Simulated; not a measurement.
`F[SiH2][CH2][AlH2]` + H₂O → `[OH][AlH2]` + `C[SiH2]F` at 298.15 K and 1 bar (formal hydrolysis of the Al–C bond).

Computed with an electronic-structure code on PBE0-D4/def2-TZVP structures; ΔE is electronic, products minus reactants. CBS: MP2 limit from def2 TZ/QZ plus the TZ coupled-cluster correction, frozen cores. This one scheme is used for every species. One conformer a species, not always the lowest.

| species | CCSD(T)/CBS energy (Eh) | H − E (kJ/mol) | S (J/(mol·K)) |
| --- | --- | --- | --- |
| `F[SiH2][CH2][AlH2]` | -672.60811 | 177.6 | 350.1 |
| H₂O | -76.37941 | 66.4 | 188.7 |
| `[OH][AlH2]` | -319.03157 | 82.3 | 252.8 |
| `C[SiH2]F` | -430.00374 | 162.8 | 286.2 |

H − E and S are ideal-gas, rigid-rotor, harmonic terms from PBE0-D4/def2-TZVP, for one conformer and one mirror image of each species. 1 Eh = 2625.50 kJ/mol, R = 8.31446 J/(mol·K).

By hand: ΔE, ΔH, ΔS and ΔG.

ΔE = (-319.03157) + (-430.00374) − (-672.60811) − (-76.37941) = -0.04779 Eh = -125.5 kJ/mol. Δ(H − E) = 82.3 + 162.8 − 177.6 − 66.4 = 1.1, so ΔH = -124.4 kJ/mol. ΔS = 252.8 + 286.2 − 350.1 − 188.7 = 0.2 J/(mol·K). ΔG = -124.4 − 298.15 × (0.2)/1000 = -124.5 kJ/mol.

By hand: the equilibrium constant, and the temperature at which ΔG would vanish if ΔH and ΔS stayed fixed.

log₁₀ K = −ΔG/(RT ln 10) = 21.8. ΔH and −TΔS have one sign here, so there is no such temperature. One of them is within its doubt of zero, so this could turn.

The number of gas molecules stays the same, so ΔS is small and ΔH decides. A doubt of 5 kJ/mol in ΔE shifts log₁₀ K by 0.9 here. Other conformers and mirror images would add mixing entropy, several J/(mol·K) or more a flexible species. Modes under 60 cm⁻¹, often nearly free rotors, make the harmonic entropy too high. These are equilibria of isolated gas molecules and say nothing of rates. Largest T1 diagnostic: 0.012 (customary marks: 0.02 for closed shells, 0.045 for open ones).

Wall-clock times of runs on species here (3 to 10 atoms): PBE0-D4/def2-TZVP relaxation (4 runs), 0.8 to 46 s each; PBE0-D4/def2-TZVP vibrational analysis (4 runs), 0.8 s to 2.9 min each. They ran on 2 threads of AMD EPYC 7R13 or Arm Neoverse V1 (where recorded). Some hosts were shared, so the times are rough. The program was a development build.
